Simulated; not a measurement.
All-electron atom: Gd17+ in [Kr] 4d10 4f1.

All-electron calculation, Dirac Kohn-Sham, PBE, spin-unpolarised, spherical densities, finite nucleus; open shells fill j = l - 1/2 first; Fermi nuclear charge, rms radius 5.1569 fm. Program: a radial shooting solver on a logarithmic mesh with Libxc functionals.

Energy parts (eV):
total: -304334.51
kinetic: 332041.47
electron-nucleus: -728715.64
Hartree: 98751.70
exchange-correlation: -6412.04

Orbitals (lengths in bohr, moments of r in powers of bohr; <r^-3> diverges for s and p1/2; r(90%) holds 90 % of the orbital's charge):
| orbital | occ. | eigenvalue (eV) | r(90%) | <r^4> | <r^2> | <r^-3> |
|---|---|---|---|---|---|---|
| 1s1/2 | 2 | -50435.02 | 0.0396 | 1.141e-06 | 0.0006549 | - |
| 2s1/2 | 2 | -8651.470 | 0.144 | 0.0001810 | 0.01022 | - |
| 2p1/2 | 2 | -8234.924 | 0.128 | 0.0001120 | 0.007420 | - |
| 2p3/2 | 4 | -7539.223 | 0.137 | 0.0001471 | 0.008655 | 9901 |
| 3s1/2 | 2 | -2225.901 | 0.358 | 0.006986 | 0.06800 | - |
| 3p1/2 | 2 | -2045.475 | 0.351 | 0.006347 | 0.06333 | - |
| 3p3/2 | 4 | -1902.456 | 0.368 | 0.007767 | 0.07033 | 2104 |
| 3d3/2 | 4 | -1590.754 | 0.341 | 0.005613 | 0.05614 | 352.9 |
| 3d5/2 | 6 | -1559.635 | 0.346 | 0.005973 | 0.05809 | 313.8 |
| 4s1/2 | 2 | -742.5464 | 0.768 | 0.1512 | 0.3257 | - |
| 4p1/2 | 2 | -671.0305 | 0.787 | 0.1653 | 0.3371 | - |
| 4p3/2 | 4 | -636.3914 | 0.822 | 0.1964 | 0.3681 | 514.3 |
| 4d3/2 | 4 | -517.4098 | 0.865 | 0.2363 | 0.3938 | 77.57 |
| 4d5/2 | 6 | -510.6905 | 0.875 | 0.2481 | 0.4039 | 68.47 |
| 4f5/2 | 1 | -366.8603 | 0.943 | 0.3249 | 0.4353 | 13.49 |
| 4f7/2 | 0 | -365.5557 | 0.948 | 0.3307 | 0.4396 | 13.16 |
| 5s1/2 | 0 | -346.5248 | 1.46 | 2.037 | 1.227 | - |
| 5p1/2 | 0 | -318.5228 | 1.52 | 2.388 | 1.324 | - |
| 5p3/2 | 0 | -308.0258 | 1.57 | 2.713 | 1.413 | 158.1 |

The highest occupied level is 4f5/2 at -366.86 eV. For comparison, the ionisation energy in NIST's Atomic Spectra Database is 384 eV (theoretical). In exact Kohn-Sham theory the highest level is minus the ionisation energy, but local and semilocal functionals leave it too shallow, through self-interaction and a potential that decays too fast; potentials with the right tail come closer. The electron density at the nucleus is 6.281e+05 e/bohr^3. The density falls to 0.001 e/bohr^3 at r = 1.63 bohr. Summed over all electrons, <r^2> = 8.420 bohr^2, which gives a Langevin (diamagnetic) susceptibility term of -6.67 x 10^-6 cm^3/mol.

Beside tabulated values, note that spin-unpolarised runs miss the spin-polarisation part of the exchange energy of open shells.

Run time: the calculation behind this needed 0.13 s (wall time) on one thread (processor not recorded).
